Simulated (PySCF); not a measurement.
Excitations are Tamm–Dancoff values on a coarser integration grid. The basis has no diffuse functions, so Rydberg states are missing or too high.

Cartesian coordinates (Å):
```xyz
6

O     -0.3127     2.3315    -0.0222
C      0.1084     1.2588    -0.0314
B     -0.7461    -0.8939     0.0690
B      0.5643    -0.1211    -0.0373
H     -1.8012    -1.4143     0.1527
H      1.7095    -0.4368    -0.1117
```
Charge 0, spin multiplicity 1.

**Question.** Give the total energy, S1 excitation (TDA), vertical ionisation energy (Delta-SCF), dipole moment, HOMO–LUMO gap, T1 excitation (TDA), S1–T1 gap (TDA) and brightest of the four lowest singlets (TDA) at the level PySCF with r2SCAN-D4/def2-TZVP.

**Answer.** 
```yaml
total_energy: -4465.84 eV
S1 excitation (TDA): 2.20 eV
vertical ionisation energy (Delta-SCF): 8.69 eV
dipole_moment: 1.21 D
HOMO–LUMO gap: 2.27 eV
T1 excitation (TDA): 1.63 eV
S1–T1 gap (TDA): 0.57 eV
brightest of the four lowest singlets (TDA): 5.04 eV
```
